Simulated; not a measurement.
Am+, configuration [Rn] 5f7 6d1 (not the ground configuration). All-electron calculation, Dirac Kohn-Sham, PBE, spin-unpolarised, spherical densities, finite nucleus; open shells are shared between the two j in proportion to 2j + 1; Fermi nuclear charge, rms radius 5.9048 fm. Program: a radial shooting solver on a logarithmic mesh with Libxc functionals.

Normalised radial functions P(r) = r R(r) (large component), r in bohr:

r	6s1/2	6p1/2	6d3/2
0.001602	0.0962	0.0196	0.0001
0.001865	0.1038	0.0227	0.0001
0.002188	0.1118	0.0264	0.0001
0.002568	0.1193	0.0309	0.0002
0.003014	0.1261	0.0361	0.0002
0.003537	0.1316	0.0424	0.0003
0.004117	0.1350	0.0494	0.0005
0.004832	0.1361	0.0580	0.0007
0.00567	0.1337	0.0681	0.0010
0.006654	0.1268	0.0797	0.0014
0.007746	0.1152	0.0922	0.0021
0.00909	0.0966	0.1068	0.0030
0.01067	0.0708	0.1226	0.0043
0.01252	0.0375	0.1390	0.0063
0.01469	-0.0030	0.1548	0.0090
0.0171	-0.0467	0.1678	0.0126
0.02007	-0.0953	0.1771	0.0177
0.02355	-0.1420	0.1791	0.0247
0.02764	-0.1799	0.1702	0.0338
0.03243	-0.2009	0.1467	0.0454
0.03776	-0.1973	0.1084	0.0587
0.04431	-0.1619	0.0502	0.0746
0.052	-0.0914	-0.0240	0.0914
0.06102	0.0091	-0.1064	0.1067
0.07161	0.1238	-0.1834	0.1172
0.08336	0.2217	-0.2344	0.1185
0.09783	0.2806	-0.2447	0.1063
0.1148	0.2635	-0.1946	0.0764
0.1347	0.1561	-0.0815	0.0281
0.1581	-0.0253	0.0755	-0.0339
0.184	-0.2177	0.2263	-0.0954
0.216	-0.3655	0.3312	-0.1468
0.2535	-0.3817	0.3285	-0.1663
0.2974	-0.2309	0.1954	-0.1401
0.349	0.0511	-0.0403	-0.0662
0.4063	0.3442	-0.2878	0.0357
0.4768	0.5468	-0.4730	0.1491
0.5596	0.5338	-0.4938	0.2338
0.6567	0.2795	-0.3171	0.2584
0.7706	-0.1396	0.0149	0.2071
0.8971	-0.5597	0.3825	0.0938
1.053	-0.8895	0.7150	-0.0698
1.235	-1.0250	0.9111	-0.2465
1.45	-0.9667	0.9441	-0.4054
1.688	-0.7877	0.8473	-0.5196
1.981	-0.5505	0.6647	-0.5908
2.324	-0.3331	0.4602	-0.6109
2.728	-0.1735	0.2810	-0.5867
3.201	-0.0770	0.1503	-0.5284
3.726	-0.0301	0.0725	-0.4517
4.373	-0.0092	0.0287	-0.3589
5.132	-0.0022	0.0094	-0.2644
6.022	-0.0004	0.0025	-0.1783
7.067	-0.0001	0.0005	-0.1080
8.227	0.0000	0.0001	-0.0595
9.655	0.0000	0.0000	-0.0274
11.33	0.0000	0.0000	-0.0106

6s1/2: eigenvalue -55.651 eV, 5 radial nodes at r = 0.0145, 0.0602, 0.155, 0.340, 0.733 bohr, <r> = 1.39 bohr, 90 % of the charge inside 1.98 bohr. 6p1/2: eigenvalue -36.233 eV, 4 radial nodes at r = 0.0495, 0.147, 0.341, 0.766 bohr, <r> = 1.56 bohr, 90 % of the charge inside 2.26 bohr. 6d3/2: eigenvalue -6.420 eV, 3 radial nodes at r = 0.145, 0.386, 0.987 bohr, <r> = 3.06 bohr, 90 % of the charge inside 4.83 bohr.

Time and hardware: the run behind this took 0.26 s (wall time) on one thread (processor not recorded).
